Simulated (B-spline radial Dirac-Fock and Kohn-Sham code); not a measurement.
**Characteristic X-ray lines: Np**

System: atomic neptunium in the configuration [Rn] 5f4 6d1 7s2.

Input of the calculation (task.json; shells as n, l, electrons):

```json
{"items": [{
  "Z": 93,
  "q": 0,
  "cfg": [[1, 0, 2], [2, 0, 2], [2, 1, 6], [3, 0, 2], [3, 1, 6], [3, 2, 10], [4, 0, 2], [4, 1, 6], [4, 2, 10], [4, 3, 14], [5, 0, 2], [5, 1, 6], [5, 2, 10], [5, 3, 4], [6, 0, 2], [6, 1, 6], [6, 2, 1], [7, 0, 2]],
  "A": 237,
  "rrms": 5.7436,
  "do": ["binding"],
  "screen": [6, 2]
}]}
```

Run with: `python xray_run.py task.json out`

Level of theory: multi-electron Dirac-Fock with separately optimised hole states, Breit and Lamb-shift corrections added in first order; a radial finite-basis atomic code. A line energy is the difference of two single-hole energies; the list is a selection of electric-dipole transitions between resolved j subshells. Electron correlation is not included.

| line | energy (eV) | wavelength (Å) | tabulated (eV) | difference (eV) |
| --- | --- | --- | --- | --- |
| K-P3 | 118644.3 | 0.10450 | – | – |
| K-P2 | 118634.4 | 0.10451 | – | – |
| K-O3 | 118447.4 | 0.10467 | – | – |
| K-O2 | 118389.3 | 0.10473 | – | – |
| Kβ2' (K-N3) | 117572.0 | 0.10545 | 117584.0 | -12.0 |
| Kβ2'' (K-N2) | 117326.1 | 0.10567 | 117341.0 | -14.9 |
| Kβ1 (K-M3) | 114221.8 | 0.10855 | 114234.0 | -12.2 |
| Kβ3 (K-M2) | 113291.7 | 0.10944 | 113303.0 | -11.3 |
| Kα1 (K-L3) | 101054.4 | 0.12269 | 101059.0 | -4.6 |
| Kα2 (K-L2) | 97063.3 | 0.12774 | 97069.0 | -5.7 |
| L1-P3 | 22413.2 | 0.55317 | – | – |
| L1-P2 | 22403.3 | 0.55342 | – | – |
| Lγ4 (L1-O3) | 22216.4 | 0.55808 | 22221.0 | -4.6 |
| L1-O2 | 22158.2 | 0.55954 | 22153.0 | +5.2 |
| L2-Q1 | 21601.1 | 0.57397 | – | – |
| L2-P1 | 21549.0 | 0.57536 | – | – |
| Lγ6 (L2-O4) | 21487.8 | 0.57700 | 21491.0 | -3.2 |
| Lγ3 (L1-N3) | 21341.0 | 0.58097 | 21342.0 | -1.0 |
| L2-O1 | 21257.2 | 0.58326 | – | – |
| Lγ2 (L1-N2) | 21095.0 | 0.58774 | 21099.0 | -4.0 |
| Lγ1 (L2-N4) | 20780.5 | 0.59664 | 20784.0 | -3.5 |
| Lγ5 (L2-N1) | 20092.2 | 0.61708 | 20099.0 | -6.8 |
| Lβ3 (L1-M3) | 17990.8 | 0.68915 | 17992.0 | -1.2 |
| Lβ1 (L2-M4) | 17748.4 | 0.69857 | 17751.0 | -2.6 |
| L3-Q1 | 17610.1 | 0.70405 | – | – |
| L3-P1 | 17558.0 | 0.70614 | – | – |
| Lβ5 (L3-O5) | 17505.6 | 0.70826 | – | – |
| L3-O4 | 17496.8 | 0.70861 | – | – |
| Lβ7 (L3-O1) | 17266.1 | 0.71808 | 17272.0 | -5.9 |
| Lβ4 (L1-M2) | 17060.6 | 0.72673 | 17061.0 | -0.4 |

The tabulated energies are for the element in its standard state (xraylib 4.2 line table). The largest relative deviation is 0.03 %.
